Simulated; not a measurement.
`NB(N)S` + `FC1(Br)C=C1` → `NB(S)Br` + `NC1(F)C=C1`  (formal exchange of groups at a B–N bond)

Isolated molecules relaxed with PBE0-D4/def2-TZVP; ΔE leaves out vibrations. CCSD(T)/CBS adds triple-zeta CCSD(T) − MP2 to the extrapolated MP2 energy (def2 sets, frozen cores). Functionals use def2-TZVPP. B3LYP here is the variant with VWN-RPA as its local correlation; programs differ in this. For Br outer-core shells are correlated without core-valence functions, which leaves a few kJ/mol of doubt a bond. Scalar relativity is left out up to krypton. One conformer a species, not always the lowest.

```csv
level,ΔE (eV)
r2SCAN-D4,-0.08
PBE,-0.09
B3LYP,-0.04
CCSD/CBS(def2),-0.11
```

(1) What does CCSD(T)/CBS give? (Estimate.)

Largest T1 diagnostic among the species: 0.011.

Results:

(1) Computed: -0.11 eV. The listed levels differ from it by 0.03, 0.02, 0.07, 0.00 eV.

CCSD(T)/CBS has its own doubt, a few kJ/mol and more with outer-core shells, so smaller differences from it don't rank the levels.

Wall times of runs on species here (7 to 9 atoms): PBE0-D4/def2-TZVPP single point (4 runs), 2.1 to 4.2 s each; PBE0-D4/def2-TZVP vibrational analysis (3 runs), 2 to 3.5 min each. They ran on 2 to 4 threads of AMD EPYC 7R13 or Arm Neoverse V1 (where recorded). Some hosts were shared with other jobs. The program was a development build.
